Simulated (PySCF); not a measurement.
C$_{4}$H$_{16}$Al$_{2}$N$_{2}$, charge +1, doublet, geometry from GFN2-xTB of the parent state (such geometries of metal compounds can be far from the true shape) (a state made from the parent by changing its charge; the spin is typed, not shown lowest); PySCF with CAMB3LYP/STO-3G.

Input for PySCF:
```python
from pyscf import gto, scf, dft

mol = gto.Mole()
mol.atom = '''
    Al    1.23554442    0.02487007   -0.44331905
    Al   -1.22773667   -0.12915149    0.44688127
    N    -0.11116846    1.48478174   -0.05071977
    C    -1.26465958    2.30434760    0.32879150
    C     0.90950603    2.43913357   -0.49082763
    H    -1.01007881    2.99048752    1.14363095
    H    -1.62546985    2.89358035   -0.52108011
    H    -2.08919934    1.66389262    0.67065507
    H     0.55984631    3.02288160   -1.34904614
    H     1.17433981    3.13177650    0.31525542
    H     1.82185954    1.90673576   -0.79262685
    H     2.41612440    0.13418615    0.56988475
    H     1.49748830   -0.03174414   -1.98055384
    N     0.11129554   -1.48647904    0.05077775
    C     0.58111339   -2.22129161    1.21613869
    C    -0.23807591   -2.36036559   -1.05963043
    H    -0.18851339   -2.90321232    1.59461903
    H     1.48178739   -2.80100414    0.98525960
    H     0.82256544   -1.49644135    1.99950535
    H     0.62632964   -2.94432361   -1.39486866
    H    -1.04366848   -3.05057418   -0.78537115
    H    -0.58067066   -1.73433958   -1.88914268
    H    -1.48615328   -0.11964800    1.98572536
    H    -2.40628089   -0.26565743   -0.56539372
'''
mol.basis = 'sto-3g'
mol.charge = 1
mol.spin = 1
mol.verbose = 4
mol.build()

mf = dft.ROKS(mol)
mf.xc = 'camb3lyp'
mf.kernel()
```

Question: What does PySCF print? Leave out banner, timings and long lists.

Answer: 
```
PySCF version 2.14.0

[INPUT] verbose = 4
[INPUT] num. atoms = 24
[INPUT] num. electrons = 79
[INPUT] charge = 1
[INPUT] spin (= nelec alpha-beta = 2S) = 1
[INPUT] symmetry False subgroup None
[INPUT] Mole.unit = angstrom
[INPUT] Symbol           X                Y                Z      unit          X                Y                Z       unit  Magmom
[INPUT]  1 Al     1.235544420000   0.024870070000  -0.443319050000 AA    2.334840568535   0.046997620999  -0.837751590302 Bohr   0.0
[INPUT]  2 Al    -1.227736670000  -0.129151490000   0.446881270000 AA   -2.320086059386  -0.244060944680   0.844483210498 Bohr   0.0
[INPUT]  3 N     -0.111168460000   1.484781740000  -0.050719770000 AA   -0.210077943090   2.805830843355  -0.095846474401 Bohr   0.0
[INPUT]  4 C     -1.264659580000   2.304347600000   0.328791500000 AA   -2.389860247007   4.354585859799   0.621325887085 Bohr   0.0
[INPUT]  5 C      0.909506030000   2.439133570000  -0.490827630000 AA    1.718717305340   4.609294428533  -0.927529795069 Bohr   0.0
[INPUT]  6 H     -1.010078810000   2.990487520000   1.143630950000 AA   -1.908772315127   5.651202391730   2.161149283076 Bohr   0.0
[INPUT]  7 H     -1.625469850000   2.893580350000  -0.521080110000 AA   -3.071692840238   5.468074380923  -0.984698696858 Bohr   0.0
[INPUT]  8 H     -2.089199340000   1.663892620000   0.670655070000 AA   -3.948014572222   3.144301352485   1.267354406351 Bohr   0.0
[INPUT]  9 H      0.559846310000   3.022881600000  -1.349046140000 AA    1.057956197748   5.712418330987  -2.549327734002 Bohr   0.0
[INPUT] 10 H      1.174339810000   3.131776500000   0.315255420000 AA    2.219180618074   5.918199868349   0.595746403085 Bohr   0.0
[INPUT] 11 H      1.821859540000   1.906735760000  -0.792626850000 AA    3.442815568026   3.603208378314  -1.497847665477 Bohr   0.0
[INPUT] 12 H      2.416124400000   0.134186150000   0.569884750000 AA    4.565813398879   0.253575073210   1.076926100066 Bohr   0.0
[INPUT] 13 H      1.497488300000  -0.031744140000  -1.980553840000 AA    2.829842761741  -0.059987730660  -3.742704332556 Bohr   0.0
[INPUT] 14 N      0.111295540000  -1.486479040000   0.050777750000 AA    0.210318089486  -2.809038275506   0.095956040722 Bohr   0.0
[INPUT] 15 C      0.581113390000  -2.221291610000   1.216138690000 AA    1.098145154418  -4.197632785694   2.298169053587 Bohr   0.0
[INPUT] 16 C     -0.238075910000  -2.360365590000  -1.059630430000 AA   -0.449898266757  -4.460444518947  -2.002411305955 Bohr   0.0
[INPUT] 17 H     -0.188513390000  -2.903212320000   1.594619030000 AA   -0.356238677913  -5.486276166263   3.013393239720 Bohr   0.0
[INPUT] 18 H      1.481787390000  -2.801004140000   0.985259600000 AA    2.800172341934  -5.293130698373   1.861870805599 Bohr   0.0
[INPUT] 19 H      0.822565440000  -1.496441350000   1.999505350000 AA    1.554423401132  -2.827864312974   3.778517496103 Bohr   0.0
[INPUT] 20 H      0.626329640000  -2.944323610000  -1.394868660000 AA    1.183591483297  -5.563965244991  -2.635919747139 Bohr   0.0
[INPUT] 21 H     -1.043668480000  -3.050574180000  -0.785371150000 AA   -1.972247592041  -5.764749722870  -1.484136379635 Bohr   0.0
[INPUT] 22 H     -0.580670660000  -1.734339580000  -1.889142680000 AA   -1.097308515970  -3.277426813193  -3.569962275427 Bohr   0.0
[INPUT] 23 H     -1.486153280000  -0.119648000000   1.985725360000 AA   -2.808422678324  -0.226101951352   3.752477089003 Bohr   0.0
[INPUT] 24 H     -2.406280890000  -0.265657430000  -0.565393720000 AA   -4.547211860875  -0.502019785656  -1.068439283349 Bohr   0.0

nuclear repulsion = 582.098633440602
number of shells = 44
number of NR pGTOs = 192
number of NR cGTOs = 64
basis = sto-3g
ecp = {}

******** <class 'pyscf.dft.roks.ROKS'> ********
method = ROKS
initial guess = minao
damping factor = 0
level_shift factor = 0
DIIS = <class 'pyscf.scf.diis.CDIIS'>
diis_start_cycle = 1
diis_space = 8
diis_damp = 0
SCF conv_tol = 1e-09
SCF conv_tol_grad = None
SCF max_cycles = 50
direct_scf = True
direct_scf_tol = 1e-13
num. doubly occ = 39  num. singly occ = 1
XC library pyscf.dft.libxc version 7.1.2
    S. Lehtola, C. Steigemann, M. J. T. Oliveira, and M. A. L. Marques,  SoftwareX 7, 1–5 (2018)
XC functionals = camb3lyp
    T. Yanai, D. P. Tew, and N. C. Handy,  Chem. Phys. Lett. 393, 51 (2004)
radial grids:
    Treutler-Ahlrichs [JCP 102, 346 (1995); DOI:10.1063/1.469408] (M4) radial grids

becke partition: Becke, JCP 88, 2547 (1988); DOI:10.1063/1.454033
pruning grids: <function nwchem_prune>
grids dens level: 3
symmetrized grids: False
atomic radii adjust function: <function treutler_atomic_radii_adjust>
small_rho_cutoff = 0
Set gradient conv threshold to 3.16228e-05
tot grids = 279568
init E= -747.846220926169
  HOMO = -0.283300365897101  LUMO = 0.051612585618231  gap/eV = 9.11345
cycle= 1 E= -746.801399396824  delta_E= 1.04  |g|= 0.435  |ddm|= 3.95
  HOMO = -0.345597456876437  LUMO = -0.00944205817598226  gap/eV = 9.14725
cycle= 2 E= -746.536007870867  delta_E= 0.265  |g|= 0.884  |ddm|= 1.65
  HOMO = -0.341115490510561  LUMO = 0.0423522163627039  gap/eV = 10.43469
cycle= 3 E= -746.848734811304  delta_E= -0.313  |g|= 0.325  |ddm|= 1.55
  HOMO = -0.377997026095212  LUMO = 0.0383410372219363  gap/eV = 11.32914
cycle= 4 E= -746.872918909297  delta_E= -0.0242  |g|= 0.17  |ddm|= 0.174
  HOMO = -0.371472594334236  LUMO = 0.0410224987028477  gap/eV = 11.22456
cycle= 5 E= -746.878202309651  delta_E= -0.00528  |g|= 0.112  |ddm|= 0.0997
  HOMO = -0.387077659702495  LUMO = 0.0313448153672181  gap/eV = 11.38586
cycle= 6 E= -746.882065195791  delta_E= -0.00386  |g|= 0.0411  |ddm|= 0.0887
  HOMO = -0.387153130205459  LUMO = 0.030721876686639  gap/eV = 11.37096
cycle= 7 E= -746.882613701939  delta_E= -0.000549  |g|= 0.00617  |ddm|= 0.0397
  HOMO = -0.387635923472221  LUMO = 0.030384612314016  gap/eV = 11.37492
cycle= 8 E= -746.882627160375  delta_E= -1.35e-05  |g|= 0.00135  |ddm|= 0.0111
  HOMO = -0.387364041802518  LUMO = 0.0304468966084925  gap/eV = 11.36921
cycle= 9 E= -746.88262677928  delta_E= 3.81e-07  |g|= 0.000517  |ddm|= 0.0117
  HOMO = -0.387352041267738  LUMO = 0.0304529719614958  gap/eV = 11.36905
cycle= 10 E= -746.882628227366  delta_E= -1.45e-06  |g|= 0.00021  |ddm|= 0.01
  HOMO = -0.387372753190939  LUMO = 0.030455222174026  gap/eV = 11.36968
cycle= 11 E= -746.882628430638  delta_E= -2.03e-07  |g|= 5e-05  |ddm|= 0.0027
  HOMO = -0.387386992115758  LUMO = 0.0304524041595983  gap/eV = 11.36999
cycle= 12 E= -746.882628431909  delta_E= -1.27e-09  |g|= 4.9e-06  |ddm|= 0.000122
  HOMO = -0.387388276957068  LUMO = 0.0304514388459001  gap/eV = 11.37000
cycle= 13 E= -746.882628431925  delta_E= -1.64e-11  |g|= 8.97e-07  |ddm|= 7.36e-06
  HOMO = -0.387388874609591  LUMO = 0.0304512298418091  gap/eV = 11.37001
Extra cycle  E= -746.882628431924  delta_E= 9.09e-13  |g|= 1.38e-06  |ddm|= 4.38e-06
converged SCF energy = -746.882628431924
```
